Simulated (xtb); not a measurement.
The aim was a calculation of Cl2CrO2, charge -1, doublet, geometry from GFN2-xTB (such geometries of metal compounds can be far from the true shape) (the multiplicity is a formal guess), atoms displaced at random by about 0.06 Å a coordinate with GFN2-xTB (xtb 6.7.1).

Input for xtb:
```
$ xtb mol.xyz --gfn 2 --chrg -1 --uhf 1 --hess --json

# file mol.xyz
5

Cr     0.52632923    -0.09487170     0.23315337
O      1.53007371    -0.68847786    -0.85299121
O      0.69567838     0.15414200     1.61969136
Cl    -0.55263387     1.65607479    -0.77229645
Cl    -1.27385760    -1.33654503     0.17871255
```

Output, abridged:

```
   ID    Z sym.   atoms
    1   24 Cr     1
    2    8 O      2, 3
    3   17 Cl     4, 5

           -------------------------------------------------
          |                Calculation Setup                |
           -------------------------------------------------

           -------------------------------------------------
          |                 G F N 2 - x T B                 |
           -------------------------------------------------

          ...................................................
          :                      SETUP                      :
          :.................................................:
          :  # basis functions                  38          :
          :  # atomic orbitals                  35          :
          :  # shells                           13          :
          :  # electrons                        33          :
          :  max. iterations                   250          :
          :  Hamiltonian                  GFN2-xTB          :
          :  restarted?                      false          :
          :  GBSA solvation                  false          :
          :  PC potential                    false          :
          :  electronic temp.          300.0000000     K    :
          :  accuracy                    1.0000000          :
          :  -> integral cutoff          0.2500000E+02      :
          :  -> integral neglect         0.1000000E-07      :
          :  -> SCF convergence          0.1000000E-05 Eh   :
          :  -> wf. convergence          0.1000000E-03 e    :
          :  Broyden damping             0.4000000          :
          :  net charge                         -1          :
          :  unpaired electrons                  1          :
          ...................................................

 iter      E             dE          RMSdq      gap      omega  full diag
   1    -16.9087869 -0.169088E+02  0.202E+01    1.69       0.0  T
   2    -14.6034265  0.230536E+01  0.272E+01    0.07       1.0  T
   3    -18.8010397 -0.419761E+01  0.125E+01    1.25       1.0  T
   4    -19.4876518 -0.686612E+00  0.659E+00    1.42       1.0  T
   5    -19.7097152 -0.222063E+00  0.246E+00    1.60       1.0  T
   6    -19.7065875  0.312768E-02  0.228E+00    1.66       1.0  T
   7    -19.7100806 -0.349307E-02  0.122E+00    1.67       1.0  T
   8    -19.7111925 -0.111194E-02  0.714E-01    1.67       1.0  T
   9    -19.7130614 -0.186889E-02  0.364E-01    1.66       1.0  T
[...]
         :: total energy             -19.616829266957 Eh    ::
[...]
       4    281.24    -0.45502 ( 99.90%)    -0.54482 (  0.10%)    -0.45510
   ------------------------------------------------------------------------

   temp. (K)  partition function   enthalpy   heat capacity  entropy
                                   cal/mol     cal/K/mol   cal/K/mol   J/K/mol
 298.15  VIB   8.39                 1651.631      9.541      9.761
         ROT  0.293E+06              888.752      2.981     27.997
         INT  0.246E+07             2540.383     12.522     37.758
         TR   0.187E+28             1481.254      4.968     41.004
         TOT                        4021.6370    17.4905    78.7620   329.5401

       T/K    H(0)-H(T)+PV         H(T)/Eh          T*S/Eh         G(T)/Eh
   ------------------------------------------------------------------------
    298.15    0.640889E-02    0.144379E-01    0.374224E-01   -0.229845E-01
   ------------------------------------------------------------------------

         :::::::::::::::::::::::::::::::::::::::::::::::::::::
         ::                  THERMODYNAMIC                  ::
         :::::::::::::::::::::::::::::::::::::::::::::::::::::
         :: total free energy         -19.639813745384 Eh   ::
         ::.................................................::
         :: total energy              -19.616829271472 Eh   ::
         :: zero point energy           0.008028992922 Eh   ::
         :: G(RRHO) w/o ZPVE           -0.031013466833 Eh   ::
         :: G(RRHO) contrib.           -0.022984473912 Eh   ::
         :::::::::::::::::::::::::::::::::::::::::::::::::::::
imag cut-off (cm-1) :    5.00
 found            2  significant imaginary frequencies
 writing imag mode distorted coords to xtbhess.xyz
 for further optimization.

           -------------------------------------------------
          | TOTAL ENERGY              -19.616829271472 Eh   |
          | TOTAL ENTHALPY            -19.602391392070 Eh   |
          | TOTAL FREE ENERGY         -19.639813745384 Eh   |
          | GRADIENT NORM               0.269885187633 Eh/α |
          | HOMO-LUMO GAP               1.666515088474 eV   |
           -------------------------------------------------
########################################################################
[WARNING] Runtime exception occurred
-1- hessian_numhess: Hessian on incompletely optimized geometry!
########################################################################

normal termination of xtb
```

### Question
What went wrong, and how is it mended?

### Answer
--hess was run on a geometry that wasn't optimised. The run ends without an error, but with the wrong result: -19.61683 Eh against -19.63942 Eh for the correct input (14.18 kcal/mol). Signs: gap 1.67 eV in place of 1.83 eV; gradient norm 0.270 Eh/bohr in place of 0.001 Eh/bohr. Mend: use --ohess.
```diff
-$ xtb mol.xyz --gfn 2 --chrg -1 --uhf 1 --hess --json
+$ xtb mol.xyz --gfn 2 --chrg -1 --uhf 1 --ohess --json
```
